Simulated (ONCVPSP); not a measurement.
Bk (Z = 97): ONCV pseudisation with PBE, scalar-relativistic reference atom.

* Element: berkelium (Bk)
* Generator: ONCVPSP 4.0.1
* Type: optimised norm-conserving Vanderbilt (ONCV)
* Functional: PBE
* Relativity: scalar-relativistic
* Frozen core: [Xe] 4f14 5d10
* Valence charge: 19
* Reference configuration: 5f9 6s2 6p6 7s1 7p1
* Partial waves: 6s+7s: rc 2.55 bohr, ncon 3, nbas 7, qcut 4.9 1/bohr, 3 projectors, debl 2.6 Ha; 6p+7p: rc 2.80 bohr, ncon 4, nbas 7, qcut 6.3 1/bohr, 2 projectors; d scattering state at 0.06 Ha: rc 2.15 bohr, ncon 3, nbas 8, qcut 4 1/bohr, 1 projector; 5f: rc 1.45 bohr, ncon 4, nbas 9, qcut 13.1 1/bohr, 2 projectors, debl 2.5 Ha
* Local potential: polynomial inside 1.40 bohr (lpopt 5, dvloc0 0 Ha)
* Core correction: Teter function, fcfact 5.75, rcfact 2.06

In the d channel the program set the typed energies aside and used 0.050 Ha.

Poles of the logarithmic derivatives, all-electron (AE) and pseudo (PS). s: poles at -2.0, 2.0 (AE) and -2.0, 2.0 (PS) Ha. p: poles at -0.8, 2.3 (AE) and -0.8, 2.2, 3.0 (PS) Ha. d: poles at 1.6 (AE) and 1.3, 3.3 (PS) Ha. f: poles at 0.9 (AE) and 0.9 (PS) Ha. Test radii: s 2.58, p 2.84, d 2.18, f 1.47 bohr.

- Cutoffs needed: 60 Ha and 68 Ha (the cutoffs (Ha) at which the residual kinetic energy of the hardest occupied pseudo-wave falls to 1 and 0.1 mHa per electron)
- Ghost test: no bound ghost flagged; GHOST(+) flagged for s at 59.4 eV, p at 75.5 eV
- Largest excitation error: -83 meV (all-electron minus pseudo) for 5f9 6s2 6p6 7s0 7p0, out of 4 test configurations
- rms error of d²Exc/dni dnj: 3.96 mHa without and 4.89 mHa with the model core

The ONCVPSP run behind this needed 7.2 s of wall time on one thread (processor not recorded).
